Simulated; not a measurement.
Rg I, configuration [Rn] 5f14 6d8.5 7s1 7p1.5 (fractional occupations, a model configuration). All-electron calculation, Dirac Kohn-Sham, PBE, spin-unpolarised, spherical densities, point nucleus; open shells are shared between the two j in proportion to 2j + 1. Program: a radial shooting solver on a logarithmic mesh with Libxc functionals.

X-ray form factor f0, the Fourier transform of the density (f0(0) = 111):

sin(theta)/lambda (1/angstrom),f0 (electrons)
0.05,109.353
0.1,105.397
0.15,100.436
0.2,95.157
0.25,89.933
0.3,84.958
0.4,76.009
0.5,68.379
0.6,61.895
0.8,51.679
1,44.224
1.25,37.494
1.5,32.448
2,24.649

Cost: the calculation behind this took 0.27 s (wall time) on one thread (processor not recorded).
